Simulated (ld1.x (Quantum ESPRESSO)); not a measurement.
**einsteinium (Es): from the effect back to the setting (TM)**

Base potential:

Es, norm-conserving Troullier–Martins (Kleinman–Bylander form), made with ld1.x (Quantum ESPRESSO) 7.5 (PBE, fully relativistic). Core [Xe] 4f14 5d10, reference 5f10 6s2 6p6 6d0 7s0 7p0 (charge +3). Waves: 6p (bound): rc 2.15 bohr; 6d (bound, empty): rc 2.05 bohr; 5f (bound): rc 1.40 bohr; 6s (bound): rc 1.90 bohr. Local part: the s channel. Core correction: none.

Open shells are filled in proportion to 2j + 1 (rel_dist='average').

Cutoffs, loose and tight: the cutoffs (Ry, on a coarse ladder) from which the occupation-weighted sum of valence levels, in a spherical-Bessel basis at the reference potential, stays within 10 and 1 mRy of its value at 400 Ry. They do not see the model core or the augmentation charge, which bear on the density cutoff. Test errors are all-electron minus pseudo excitation energies from the reference, over the configurations 5f11 6s2 6p6 6d0 7s2 7p0; 5f11 6s2 6p6 6d0 7s1 7p0; 5f11 6s2 6p6 6d0 7s0 7p0; 5f9 6s2 6p6 6d0 7s0 7p0; 5f10 6s2 6p6 6d0 7s2 7p0; 5f11 6s2 6p6 6d0 7s1.5 7p0; 5f11 6s2 6p6 6d1 7s0 7p0; variants that change the core or the reference have their own tests. The largest error is taken over the tests solved by every variant that gives reliable tests at all, those not shown here included: 5f10 6s2 6p6 6d0 7s2 7p0; 5f11 6s2 6p6 6d0 7s0 7p0; 5f11 6s2 6p6 6d0 7s1 7p0; 5f11 6s2 6p6 6d1 7s0 7p0; 5f9 6s2 6p6 6d0 7s0 7p0.

Only the scale of all radii (base = 1) is moved (2 further runs of the sweep failed or gave no value and are left out):

```tsv
scale of all radii (base = 1)	bound ghosts	largest test error (meV)	median size of the test errors
0.74	not determined	+226	49.3 meV
0.92	not determined	+1401	504.3 meV
0.98	not determined	+2524	925.4 meV
1.06	not determined	+4254	1792.8 meV
1.17	p1/2	+7355	3037.3 meV
1.23	none	+9065	3817.4 meV
```

Q: One more run gave bound ghosts: not determined; largest test error (meV): +593; median size of the test errors: 191.2 meV. Which value of the scale of all radii (base = 1) was used?

A: 0.83. The median size of the test errors moves one way along this sweep, from 49.3 meV at 0.74 to 3817.4 meV at 1.23, which places the run between 0.74 and 0.92.

Run times: 8 timed runs behind this took 6.8 to 9.5 s of wall time each (median 7.3 s), on one thread (processor not recorded).
